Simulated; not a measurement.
Am3+, 92 electrons, occupied as [Rn] 5f6. Method: scalar-relativistic Kohn-Sham, r2SCAN, spin-unpolarised, spherical densities, finite nucleus; meta-GGA in the generalised Kohn-Sham scheme; Fermi nuclear charge, rms radius 5.9048 fm; computed with a radial shooting solver on a logarithmic mesh with Libxc functionals.

Radial electron density D(r) = 4 pi r^2 rho(r):

r (bohr)   D(r) (e/bohr)
0.0006116          13.76
0.0007119          16.85
0.0008222          20.35
0.0009496          24.48
0.001097           29.32
0.001277           35.29
0.001474           41.84
0.001703           49.30
0.001966           57.67
0.002289           67.46
0.002644           77.52
0.003053           88.12
0.003555           99.56
0.004105           110.2
0.004741           120.0
0.005475           128.3
0.006374           134.8
0.007361           138.2
0.008502           138.5
0.009818           136.0
0.01143            131.0
0.0132             125.7
0.01524            121.9
0.01761            121.9
0.0205             128.1
0.02367            140.3
0.02734            157.0
0.03182            174.8
0.03675            186.3
0.04245            188.0
0.04902            179.0
0.05707            163.1
0.06591            151.1
0.07612            150.5
0.0879             162.3
0.1023             178.3
0.1182             182.0
0.1365             166.5
0.1589             137.4
0.1835             116.5
0.2119             115.1
0.2448             127.2
0.2849             133.4
0.3291             118.9
0.38               89.88
0.4389             62.62
0.5109             47.69
0.5901             44.12
0.6815             41.77
0.787              35.71
0.9162             27.10
1.058              20.25
1.222              15.71
1.423              12.28
1.643              9.177
1.897              6.071
2.191              3.426
2.551              1.535
2.946             0.5825
3.402             0.1780
3.929            0.04319
4.574           0.007477
5.283           0.001105

D(r) has 4 maxima, at r = 0.00804, 0.0405, 0.114, 0.278 bohr, and minima at 0.0164, 0.0714, 0.199 bohr, inside which lie 1.83, 10.81, 30.14 electrons.

The calculation behind this took 0.18 s of wall time on one thread (processor not recorded).
